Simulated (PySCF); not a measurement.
**CH9ClGeSSi2**

The system: CH9ClGeSSi2, a small molecule; neutral, singlet. The structure, one conformer, was relaxed in the gas phase by PBE0-D3(BJ)/def2-SVP. No frequency run checks that it is a minimum.

SMILES: C[Si](Cl)([GeH3])S[SiH3]

Coordinates in Å:
```
Si1    -0.651   -0.596   -0.502
C2     -2.057   -1.820   -0.518
Ge3    -1.210    1.489    0.498
S4      0.986   -1.534    0.526
Si5     2.637   -0.340   -0.186
Cl6    -0.090   -0.178   -2.472
H7     -1.748   -2.742   -1.035
H8     -2.929   -1.395   -1.038
H9     -2.347   -2.073    0.513
H10    -1.716    1.257    1.935
H11    -2.321    2.183   -0.313
H12     0.018    2.413    0.546
H13     3.731   -0.556    0.803
H14     2.262    1.103   -0.227
H15     3.083   -0.786   -1.534
```

Shieldings: GIAO PBE0/pcSseg-1. Shifts are against computed references at the same level: C TMS (σ 184.4 ppm), H TMS (σ 31.27 ppm), Si TMS (σ 352.0 ppm). Core levels by delta-SCF with SCAN, pcX-2 on the ionised atom and pcseg-1 elsewhere, spin-free X2C (2p3/2 is the spin-free 2p value less a third of a first-order spin-orbit splitting); from the vacuum level, for chosen atoms.

(1) Give the shieldings and core levels atom by atom.

(2) Which of Si1, Si5 holds its core electrons tightest, and by how much against the loosest?

(3) By CAM-B3LYP/def2-SVPD (TDDFT singlets, Tamm-Dancoff triplets, ionisation by delta-SCF), where does absorption start, and what does vertical ionisation take?

Answers

(1) 
```json
{"atoms": "Si1", "bonded to": "1 C + 1 Cl + 1 Ge + 1 S", "σ (ppm)": "298.9", "δ (ppm)": "53.1", "core level (eV)": "2p3/2 107.55"}
{"atoms": "C2", "bonded to": "1 Si + 3 H", "σ (ppm)": "174.9", "δ (ppm)": "9.5", "core level (eV)": "1s 290.52"}
{"atoms": "Ge3", "bonded to": "1 Si + 3 H", "σ (ppm)": "1667.0", "δ (ppm)": "-", "core level (eV)": "-"}
{"atoms": "S4", "bonded to": "2 Si", "σ (ppm)": "737.4", "δ (ppm)": "-", "core level (eV)": "2p3/2 168.67"}
{"atoms": "Si5", "bonded to": "1 S + 3 H", "σ (ppm)": "403.3", "δ (ppm)": "-51.4", "core level (eV)": "2p3/2 107.27"}
{"atoms": "Cl6", "bonded to": "1 Si", "σ (ppm)": "876.5", "δ (ppm)": "-", "core level (eV)": "2p3/2 205.67"}
{"atoms": "H7 H8 H9", "bonded to": "1 C", "σ (ppm)": "30.39", "δ (ppm)": "0.87", "core level (eV)": "-"}
{"atoms": "H10 H11 H12", "bonded to": "1 Ge", "σ (ppm)": "27.65", "δ (ppm)": "3.62", "core level (eV)": "-"}
{"atoms": "H13 H14 H15", "bonded to": "1 Si", "σ (ppm)": "26.56", "δ (ppm)": "4.71", "core level (eV)": "-"}
```

Values are those of this one static structure, with the three H of a rotating XH3 group averaged; atoms that internal rotation interchanges would show their mean in an NMR spectrum.

(2) Si1 (bonded to 1 C + 1 Cl + 1 Ge + 1 S), by 0.28 eV over Si5 (bonded to 1 S + 3 H).

(3) The lowest singlet lies at 5.89 eV (f 0.009), the strongest of the first 6 at 7.13 eV (f 0.089), the lowest triplet at 5.54 eV; vertical ionisation takes 9.20 eV.

Shieldings and excitations lack spin-orbit coupling, which matters at and next to atoms heavier than Zn.

Run times: 3 timed runs behind this (inputs of 15 atoms) took 33 s to 2.9 min of wall time each, on one thread of Arm Neoverse V1. Of these: PBE0/pcSseg-1 NMR shielding, 33 s; TDDFT CAM-B3LYP/def2-SVPD, 2.9 min. This isn't a like-for-like benchmark. The hosts were shared with other jobs.
